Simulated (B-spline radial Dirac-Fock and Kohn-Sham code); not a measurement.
## Elastic scattering of 244 eV electrons by the Mc atom

Level of theory: relativistic (Dirac) partial waves in the static field of the Dirac-Fock atom with Furness-McCarthy exchange, without polarisation or absorption potentials; a B-spline atomic structure program. Below a few hundred eV the neglected polarisation potential matters, most of all at small angles.

The run's input, task.json:

```json
{"items": [{
  "Z": 115,
  "q": 0,
  "cfg": [[1, 0, 2], [2, 0, 2], [2, 1, 6], [3, 0, 2], [3, 1, 6], [3, 2, 10], [4, 0, 2], [4, 1, 6], [4, 2, 10], [4, 3, 14], [5, 0, 2], [5, 1, 6], [5, 2, 10], [5, 3, 14], [6, 0, 2], [6, 1, 6], [6, 2, 10], [7, 0, 2], [7, 1, 3]],
  "A": 290,
  "rrms": 6.1036,
  "do": "elastic",
  "energies": [[244.0, 0]],
  "theta": [5, 10, 15, 20, 25, 30, 35, 40, 45, 50, 55, 60, 65, 70, 75, 80, 85, 90, 95, 100, 105, 110, 115, 120, 125, 130, 135, 140, 145, 150, 155, 160, 165, 170, 175]
}]}
```

Run with: `python xray2_run.py task.json out`

```csv
θ (°),dσ/dΩ (a₀²/sr),Sherman function
5,159,0.006
10,79.2,0.015
15,30.7,0.032
20,9.52,0.058
25,2.13,0.056
30,0.573,-0.318
35,0.780,-0.409
40,1.01,-0.313
45,0.851,-0.266
50,0.497,-0.225
55,0.204,-0.084
60,0.0717,0.481
65,0.0497,0.826
70,0.0514,0.290
75,0.0449,-0.554
80,0.0618,-0.972
85,0.142,-0.555
90,0.275,-0.280
95,0.394,-0.149
100,0.419,-0.079
105,0.323,-0.026
110,0.158,0.051
115,0.0334,0.432
120,0.0387,0.321
125,0.181,0.035
130,0.372,0.001
135,0.478,-0.006
140,0.414,-0.010
145,0.212,-0.024
150,0.0303,-0.248
155,0.0738,-0.159
160,0.481,-0.034
165,1.23,-0.015
170,2.11,-0.008
175,2.82,-0.004
```

The total elastic cross section is 26.4 a₀², the first transport cross section 4.33 a₀² and the second, weighted with (3/2) sin²θ, 4.33 a₀². The mean deflection is ⟨1 − cos θ⟩ = 0.164, and 7.9 % of the collisions scatter beyond 90°.

On this grid of angles the cross section has minima near 30°, 65°, 75°, 115°, 150°, from interference among the few low partial waves with large phase shifts.

Phase shifts modulo π (rad) for κ = −1 to −5: 0.354, 0.655, 1.125, 1.201, 0.667.

Values without a named source are computed, but for edge energies of neutral atoms, which are taken from tables.
